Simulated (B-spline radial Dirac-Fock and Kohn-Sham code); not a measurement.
Calculated with a radial B-spline solver, using Dirac-Fock densities.

Q: This computed X-ray form factor belongs to an atom or ion in its tabulated ground configuration. Which?

```tsv
sin θ/λ (Å⁻¹)	f₀
0.2	13.737
0.3	13.421
0.35	13.224
0.4	13.003
0.45	12.762
0.7	11.355
2	5.803
3.5	2.905
5	1.602
```

A: Zr²⁶⁺, with 14 electrons in [Ne] 3s2 3p2. f₀ tends to the number of electrons as s goes to zero, which the first rows give only roughly, and the rate of fall reflects the nuclear charge, 40.

Q: This computed X-ray form factor belongs to an atom or ion in its tabulated ground configuration. Which?

```csv
sin θ/λ (Å⁻¹),f₀
0.05,34.983
0.1,34.933
0.2,34.734
0.5,33.397
0.9,30.271
1.4,25.411
1.8,21.684
2.5,16.549
3.5,11.717
```

A: Fm⁶⁵⁺, with 35 electrons in [Ar] 3d10 4s2 4p5. f₀ tends to the number of electrons as s goes to zero, which the first rows give only roughly, and the rate of fall reflects the nuclear charge, 100.

Q: This computed X-ray form factor belongs to an atom or ion in its tabulated ground configuration. Which?

| sin θ/λ (Å⁻¹) | f₀ |
| --- | --- |
| 0.05 | 93.379 |
| 0.06 | 93.109 |
| 0.2 | 85.245 |
| 0.3 | 77.065 |
| 0.54 | 59.357 |
| 0.97 | 41.123 |
| 1.44 | 29.916 |
| 1.76 | 24.444 |
| 3.17 | 13.128 |

A: No⁸⁺, with 94 electrons in [Rn] 5f8. f₀ tends to the number of electrons as s goes to zero, which the first rows give only roughly, and the rate of fall reflects the nuclear charge, 102.

Q: This computed X-ray form factor belongs to an atom or ion in its tabulated ground configuration. Which?

| sin θ/λ (Å⁻¹) | f₀ |
| --- | --- |
| 0.05 | 29.989 |
| 0.1 | 29.954 |
| 0.25 | 29.717 |
| 0.45 | 29.101 |
| 1 | 25.994 |
| 1.1 | 25.275 |
| 3.5 | 9.925 |
| 5 | 6.188 |
| 6 | 5.150 |

A: U⁶²⁺, with 30 electrons in [Ar] 3d10 4s2. f₀ tends to the number of electrons as s goes to zero, which the first rows give only roughly, and the rate of fall reflects the nuclear charge, 92.

Q: This computed X-ray form factor belongs to an atom or ion in its tabulated ground configuration. Which?

```
sin θ/λ (Å⁻¹)      f₀
         0.05  44.807
         0.25  40.593
         0.35  37.079
          1.2  16.516
          1.6  12.944
          1.8  11.319
            3   5.684
          3.5   4.906
            5   3.342
```

A: Ce¹³⁺, with 45 electrons in [Kr] 4d9. f₀ tends to the number of electrons as s goes to zero, which the first rows give only roughly, and the rate of fall reflects the nuclear charge, 58.
